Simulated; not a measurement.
Results of a calculation; reference values are marked as such.
The astatine ion At+ inside a hard spherical wall (all orbitals vanish at R), configuration held at [Hg] 6p4 and not refilled when levels cross. Level of theory: scalar-relativistic Kohn-Sham, LDA (Slater exchange, Perdew-Wang correlation), spin-polarised, spherical densities, finite nucleus; open shells are filled with parallel spins first (spin-orbit coupling, left out, can overturn this in heavy ions); Fermi nuclear charge, rms radius 5.5391 fm (a radial shooting solver on a logarithmic mesh with Libxc functionals). Eigenvalues in eV for spin up, with the zero of energy where the potential of the charges vanishes at infinity; a dash marks a level that is unbound or too diffuse for the functional's potential to be trusted. A positive occupied level is held by the wall or, in an anion where self-interaction has pushed it up, behind a barrier. The pressure on the wall is -dE/dV.

R (bohr)  E (hartree)  kinetic (hartree)    e(5p)    e(5d)    e(6s)    e(6p)  e(7s, empty)  e(6d, empty)  pressure (GPa)
free      -22847.6273          26075.818  -125.95  -48.807  -28.588  -15.169        -5.626        -4.000               0
15        -22847.6273          26075.818  -125.95  -48.807  -28.588  -15.169        -5.626        -3.999        < 0.0001
12        -22847.6273          26075.818  -125.95  -48.807  -28.588  -15.169        -5.615        -3.987        < 0.0001
8         -22847.6270          26075.823  -125.93  -48.788  -28.571  -15.153        -5.127        -3.666          0.0222
7         -22847.6253          26075.842  -125.86  -48.718  -28.513  -15.094        -4.387        -3.238           0.174
6         -22847.6154          26075.931  -125.57  -48.432  -28.280  -14.842        -2.504        -2.201            1.35
5         -22847.5606          26076.328  -124.53  -47.430  -27.469  -13.869         2.530         0.484            10.7
3         -22845.3675          26086.917  -111.05  -34.860  -14.052    4.914        65.628        33.979            1120

Run times: 8 timed runs behind this took 0.3 to 0.33 s of wall time each (median 0.3 s), on one thread (processor not recorded).
